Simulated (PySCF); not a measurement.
C8H8N2.
Atom-mapped SMILES: `[CH2:1]=[CH:2][C@H:3]([CH3:4])/[C:5]([C:6]#[N:7])=[CH:8]/[C:9]#[N:10]` (hydrogens: H11, H12 on C1; H13 on C2; H14 on C3; H15, H16, H17 on C4; H18 on C8)

Method: PySCF, CAM-B3LYP/6-31G* geometry optimisation, gas phase; density fitting, grid level 1; the optimiser is geomeTRIC in internal coordinates, started from a GFN2-xTB structure.

Geometry at step 0:
```
atom  x, y, z in Å
C1      2.3162   -1.1005    0.3008
C2      1.3705   -0.1849    0.3790
C3      0.4908    0.2161   -0.7760
C4      0.6496    1.7127   -1.0685
C5     -0.9353   -0.1037   -0.4118
C6     -1.4891    0.6375    0.6593
N7     -1.9091    1.2523    1.5305
C8     -1.6642   -1.0521   -1.0258
C9     -2.9876   -1.3557   -0.6592
N10    -4.0679   -1.6166   -0.3768
H11     2.9307   -1.3536    1.1473
H12     2.5227   -1.6312   -0.6148
H13     1.1751    0.3389    1.3053
H14     0.7671   -0.3618   -1.6642
H15     1.6830    1.9254   -1.3321
H16     0.3845    2.3043   -0.1945
H17     0.0091    2.0111   -1.8964
H18    -1.2550   -1.6320   -1.8432
```

Problem. Give the atomic forces at this geometry.

Solution. 
```tsv
atom	Fx (eV/Å)	Fy (eV/Å)	Fz (eV/Å)
C1	0.199	-0.127	0.070
C2	-0.176	0.101	-0.237
C3	0.172	0.167	0.102
C4	-0.009	-0.182	-0.141
C5	0.086	-0.595	-0.748
C6	0.063	-0.354	-0.403
N7	-0.473	0.770	1.060
C8	0.605	0.279	-0.075
C9	0.405	0.084	-0.121
N10	-1.275	-0.325	0.323
H11	0.190	-0.068	0.281
H12	0.038	-0.157	-0.292
H13	0.027	0.090	0.255
H14	-0.065	-0.039	0.042
H15	0.167	0.072	-0.029
H16	-0.019	0.152	0.123
H17	-0.104	0.118	-0.137
H18	0.170	0.014	-0.073
```

The largest, 1.39 eV/Å, acts on N7 (N10 within 3 % of it); the rms over all components is 0.343 eV/Å. The forces sum to zero within rounding, as they must for an isolated molecule in no field.

Problem. Give the force on N7 in Eh/bohr and in nN.

Solution. 1.393 eV/Å ÷ 51.422 = 0.02710 Eh/bohr, and 1.393 eV/Å × 1.602 = 2.23 nN.

Problem. How far is this geometry from the end of the optimisation?

Solution. 0.062 eV above it, and 0.086 Å rms away after alignment. The bonds farthest from their final lengths, with half the difference of the two atoms' forces along the bond (positive lengthens):

```csv
bond,now (Å),final (Å),force along bond (eV/Å)
C5–C6,1.415,1.437,+0.20
C8–C9,1.406,1.428,+0.11
C3–C5,1.506,1.518,+0.02
C6≡N7,1.146,1.156,+0.96
C9≡N10,1.147,1.157,+0.89
C1–H12,1.078,1.087,+0.15
```

The angle farthest from its final value is C2–C3–C5, 108.1° against 110.3°.

Of the 5 listed bonds off by 0.010 Å or more, this force points towards the final length in 5.

What follows is the cost of the whole optimisation. Hardware: 4 threads, Intel Xeon Platinum 8488C (x86_64), shared host. Cost: 43 s wall, 4.0 min CPU, 1.2 GiB resident at most.
